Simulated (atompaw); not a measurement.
oxygen: PAW (atompaw) pseudisation with LDA (PW92), scalar-relativistic reference atom.

oxygen (O), PAW, made with atompaw 4.2.0.5 (LDA (PW92), scalar-relativistic). Core [He], reference 2s2 2p4. Waves: 2s (bound): rc 0.90 bohr; 2s channel at 1.2 Ry: rc 2.35 bohr; 2p (bound): rc 2.35 bohr; 2p channel at 1.85 Ry: rc 2.35 bohr; 3d channel at 0.1 Ry: rc 2.35 bohr. Local part: ultrasoft scheme with l = 3 at 0 Ry, radius 2.10 bohr. Core correction: smooth core density matched at 1.60 bohr. Augmentation charge: besselshape compensation charge, radius 2.10 bohr; PAW radius 2.35 bohr; waves and projectors: custom polynom vanderbiltortho.

All-electron outer shells of the reference configuration (LDA (PW92), scalar-relativistic, ld1.x):

```csv
shell,level (eV),outermost node (bohr),outermost maximum (bohr)
1s,-510.87,–,0.13
2s,-23.75,0.28,0.88
2p,-9.20,–,0.82
```

Question: Does the generator finish with these settings?

Answer: Yes, a potential is produced.

Question: Estimate the cutoffs (Ry, on a coarse ladder) from which the occupation-weighted sum of valence levels, in a spherical-Bessel basis at the reference potential, stays within 10 and 1 mRy of its value at 400 Ry.

Answer: 50 Ry and 70 Ry.

Question: Does the potential have ghost states?

Answer: No extra level below or beside the all-electron valence levels (s, p, d, f tested).

Question: Is the overlap operator S = 1 + Σ q|β⟩⟨β| positive definite (Bessel basis up to 400 Ry)?

Answer: Yes: its lowest eigenvalue is 0.69 (s channel).

Question: Which valence shell sets the plane-wave cutoff?

Answer: 2s: its level needs 60 Ry to come within 1 mRy, against 15 Ry for 2p.

Timing: the atompaw run behind this took 1.1 s (wall time) on one thread (processor not recorded).
